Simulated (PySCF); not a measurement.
C2H7F3GaN, singlet, at a GFN2-xTB geometry (such geometries of metal compounds can be far from the true shape); CASSCF(6,6)/STO-3G (PySCF).

Here is a job for PySCF.
```python
from pyscf import gto, scf, mcscf
import numpy

mol = gto.M(
    atom='''
Ga    0.556108    0.380459   -0.149307
F     0.574604    1.656012    1.035935
F     1.894501   -0.732935   -0.134930
F    -0.178859    0.727839   -1.688724
C    -1.099626   -2.059110   -0.124763
N    -0.937439   -0.835894    0.662820
C    -2.193129   -0.095124    0.795289
H    -1.853430   -2.717110    0.316178
H    -1.400284   -1.786513   -1.137280
H    -0.143222   -2.580410   -0.181752
H    -0.624009   -1.099234    1.598176
H    -2.969578   -0.710974    1.257268
H    -2.519665    0.221047   -0.196312
H    -2.022762    0.797366    1.398806
''',
    basis='sto-3g',
    charge=0,
    spin=0,
    verbose=4,
)

mf = scf.RHF(mol)
mf.kernel()
mc = mcscf.CASSCF(mf, 6, 6)
mc.fix_spin_(ss=0.0)
mc.kernel()
occ = numpy.linalg.eigvalsh(mc.fcisolver.make_rdm1(mc.ci, mc.ncas, mc.nelecas))[::-1]
ss = mc.fcisolver.spin_square(mc.ci, mc.ncas, mc.nelecas)[0]
print('natural occupations', occ.round(4), ' <S^2>', round(ss, 4))
```

Problem. What does PySCF print? Leave out banner, timings and long lists.

Solution. 
```
PySCF version 2.14.0

[INPUT] verbose = 4
[INPUT] num. atoms = 14
[INPUT] num. electrons = 84
[INPUT] charge = 0
[INPUT] spin (= nelec alpha-beta = 2S) = 0
[INPUT] symmetry False subgroup None
[INPUT] Mole.unit = angstrom
[INPUT] Symbol           X                Y                Z      unit          X                Y                Z       unit  Magmom
[...]
nuclear repulsion = 648.843928361063
number of shells = 33
number of NR pGTOs = 165
number of NR cGTOs = 55
basis = sto-3g
ecp = {}

******** <class 'pyscf.scf.hf.RHF'> ********
method = RHF
initial guess = minao
damping factor = 0
level_shift factor = 0
DIIS = <class 'pyscf.scf.diis.CDIIS'>
diis_start_cycle = 1
diis_space = 8
diis_damp = 0
SCF conv_tol = 1e-09
SCF conv_tol_grad = None
SCF max_cycles = 50
direct_scf = True
direct_scf_tol = 1e-13
Set gradient conv threshold to 3.16228e-05
Initial guess from minao.
init E= -2325.47167484526
[...]
cycle= 1 E= -2327.45153190102  delta_E= -1.98  |g|= 0.61  |ddm|= 4.24
[...]
cycle= 2 E= -2327.64330443539  delta_E= -0.192  |g|= 0.19  |ddm|= 1.26
[...]
cycle= 3 E= -2327.66218650012  delta_E= -0.0189  |g|= 0.0655  |ddm|= 0.378
[...]
cycle= 4 E= -2327.66528903761  delta_E= -0.0031  |g|= 0.022  |ddm|= 0.171
[...]
cycle= 5 E= -2327.66572115676  delta_E= -0.000432  |g|= 0.00592  |ddm|= 0.0749
[...]
cycle= 6 E= -2327.66576092538  delta_E= -3.98e-05  |g|= 0.00273  |ddm|= 0.0201
[...]
cycle= 7 E= -2327.66577342776  delta_E= -1.25e-05  |g|= 0.000832  |ddm|= 0.0152
[...]
cycle= 8 E= -2327.6657745513  delta_E= -1.12e-06  |g|= 0.000223  |ddm|= 0.00475
[...]
cycle= 9 E= -2327.66577462485  delta_E= -7.36e-08  |g|= 4.18e-05  |ddm|= 0.00127
[...]
cycle= 10 E= -2327.66577462672  delta_E= -1.86e-09  |g|= 1.22e-05  |ddm|= 0.000156
[...]
cycle= 11 E= -2327.66577462688  delta_E= -1.63e-10  |g|= 2.96e-06  |ddm|= 4.83e-05
[...]
Extra cycle  E= -2327.66577462688  delta_E= -3.64e-12  |g|= 1.52e-06  |ddm|= 7.68e-06
converged SCF energy = -2327.66577462688

******** <class 'pyscf.mcscf.mc1step.CASSCF'> ********
CAS (3e+3e, 6o), ncore = 39, nvir = 10
max_cycle_macro = 50
max_cycle_micro = 4
conv_tol = 1e-07
conv_tol_grad = None
orbital rotation max_stepsize = 0.02
orbital rotation threshold for CI restart = 0.01
augmented hessian ah_max_cycle = 30
augmented hessian ah_conv_tol = 1e-12
augmented hessian ah_linear dependence = 1e-14
augmented hessian ah_level shift = 1e-08
augmented hessian ah_start_tol = 2.5
augmented hessian ah_start_cycle = 3
[...]
CASCI E = -2327.66797673933  S^2 = 0.0000000
[...]
macro iter  40 (  7 JK    2 micro), CASSCF E = -2327.69000666579  dE = -1.21320591e-06  S^2 = 0.0000000
               |grad[o]|=0.00206  |grad[c]|=0.00169  |ddm|=0.00025  |maxRot[o]|=0.0698
macro iter  41 (  7 JK    2 micro), CASSCF E = -2327.69000864167  dE = -1.97587588e-06  S^2 = 0.0000000
               |grad[o]|=0.0021  |grad[c]|=0.00364  |ddm|=0.000259  |maxRot[o]|=0.0698
macro iter  42 (  7 JK    2 micro), CASSCF E = -2327.69001252912  dE = -3.88744957e-06  S^2 = 0.0000000
               |grad[o]|=0.00188  |grad[c]|=0.00563  |ddm|=0.000226  |maxRot[o]|=0.0698
macro iter  43 (  7 JK    2 micro), CASSCF E = -2327.69002095995  dE = -8.43082989e-06  S^2 = 0.0000000
               |grad[o]|=0.00219  |grad[c]|=0.0041  |ddm|=0.00028  |maxRot[o]|=0.0698
macro iter  44 (  7 JK    2 micro), CASSCF E = -2327.69004074647  dE = -1.97865211e-05  S^2 = 0.0000000
               |grad[o]|=0.00259  |grad[c]|=0.0055  |ddm|=0.00042  |maxRot[o]|=0.0698
macro iter  45 (  7 JK    2 micro), CASSCF E = -2327.69008531630  dE = -4.45698329e-05  S^2 = 0.0000000
               |grad[o]|=0.00288  |grad[c]|=0.0148  |ddm|=0.000562  |maxRot[o]|=0.0698
macro iter  46 (  7 JK    2 micro), CASSCF E = -2327.69017165915  dE = -8.63428468e-05  S^2 = 0.0000000
               |grad[o]|=0.00347  |grad[c]|=0.0209  |ddm|=0.000718  |maxRot[o]|=0.0698
macro iter  47 (  7 JK    2 micro), CASSCF E = -2327.69033591664  dE = -1.64257493e-04  S^2 = 0.0000000
               |grad[o]|=0.00616  |grad[c]|=0.0251  |ddm|=0.0011  |maxRot[o]|=0.0698
macro iter  48 ( 17 JK    4 micro), CASSCF E = -2327.69003712869  dE =  2.98787954e-04  S^2 = 0.0000000
               |grad[o]|=0.0139  |grad[c]|=0.176  |ddm|=0.00367  |maxRot[o]|=0.111
macro iter  49 (  7 JK    2 micro), CASSCF E = -2327.69008614781  dE = -4.90191273e-05  S^2 = 0.0000000
               |grad[o]|=0.0114  |grad[c]|=0.00234  |ddm|=0.000199  |maxRot[o]|=0.0205
macro iter  50 (  7 JK    2 micro), CASSCF E = -2327.69022035972  dE = -1.34211909e-04  S^2 = 0.0000000
               |grad[o]|=0.00941  |grad[c]|=0.00693  |ddm|=0.000835  |maxRot[o]|=0.0383
1-step CASSCF not converged,  50 macro (635 JK 149 micro) steps
CASSCF canonicalization
Density matrix diagonal elements [1.97054513e+00 1.98808499e+00 1.99990240e+00 3.02219569e-02
 1.06803942e-02 5.65128878e-04]
CASSCF energy = -2327.69022035972
CASCI E = -2327.69022035972  E(CI) = -23.8067715745137  S^2 = 0.0000000
natural occupations [2.     1.9916 1.9686 0.032  0.008  0.    ]  <S^2> 0.0
```

The run did not converge; its last values are not results.
